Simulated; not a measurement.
Results of a calculation; reference values are marked as such.
Minus the highest occupied eigenvalue as an estimate of the ionisation energy, U to U19+. The LB94 potential has the -1/r tail that LDA and GGA lack but no energy functional. Code: a radial shooting solver on a logarithmic mesh with Libxc functionals. Model: Dirac Kohn-Sham, LB94 model potential, spin-unpolarised, spherical densities, finite nucleus; open shells fill j = l - 1/2 first; Fermi nuclear charge, rms radius 5.8571 fm.

\begin{tabular}{lrrrrrr}
species & configuration & HOMO & -e(HOMO) (eV) & <r> (bohr) & IE, NIST (eV) & kind \\ \hline
U & [Rn] 5f3 6d1 7s2 & 6d3/2 & 6.064 & 2.94 & 6.194 & exp. \\
U+ & [Rn] 5f3 7s2 & 7s1/2 & 13.701 & 3.55 & 11.6 & exp. \\
U2+ & [Rn] 5f4 & 5f5/2 & 20.036 & 1.49 & 19.8 & exp. \\
U3+ & [Rn] 5f3 & 5f5/2 & 33.175 & 1.38 & 37 & exp. \\
U4+ & [Rn] 5f2 & 5f5/2 & 47.839 & 1.30 & 46 & theory \\
U5+ & [Rn] 5f1 & 5f5/2 & 63.771 & 1.24 & 62 & semi-emp. \\
U6+ & [Rn] & 6p3/2 & 90.729 & 1.68 & 89 & theory \\
U7+ & [Hg] 6p5 & 6p3/2 & 104.45 & 1.64 & 101 & theory \\
U8+ & [Hg] 6p4 & 6p3/2 & 118.59 & 1.61 & 116 & theory \\
U9+ & [Hg] 6p3 & 6p3/2 & 133.17 & 1.58 & 129 & theory \\
U10+ & [Hg] 6p2 & 6p1/2 & 162.59 & 1.42 & 158 & theory \\
U11+ & [Hg] 6p1 & 6p1/2 & 179.21 & 1.40 & 173 & theory \\
U12+ & [Hg] & 6s1/2 & 218.70 & 1.30 & 210 & theory \\
U13+ & [Xe] 4f14 5d10 6s1 & 6s1/2 & 237.12 & 1.28 & 227 & theory \\
U14+ & [Xe] 4f14 5d10 & 5d5/2 & 324.54 & 0.856 & 323 & theory \\
U15+ & [Xe] 4f14 5d9 & 5d5/2 & 350.81 & 0.846 & 348 & theory \\
U16+ & [Xe] 4f14 5d8 & 5d5/2 & 377.59 & 0.835 & 375 & theory \\
U17+ & [Xe] 4f14 5d7 & 5d5/2 & 404.85 & 0.825 & 402 & theory \\
U18+ & [Xe] 4f14 5d6 & 5d5/2 & 432.59 & 0.816 & 431 & theory \\
U19+ & [Xe] 4f14 5d5 & 5d5/2 & 460.80 & 0.807 & 458 & theory \\
\end{tabular}

Reference values: NIST Atomic Spectra Database (exp. = measured, semi-emp. = semi-empirical, theory = theoretical value adopted there). Spin polarisation and multiplet splitting are left out.

Beside tabulated values, note that spin-unpolarised runs miss the spin-polarisation part of the exchange energy of open shells.

Cost: 20 timed runs behind this needed 0.31 to 6.7 s of wall time each (median 0.36 s), on one thread (processor not recorded).
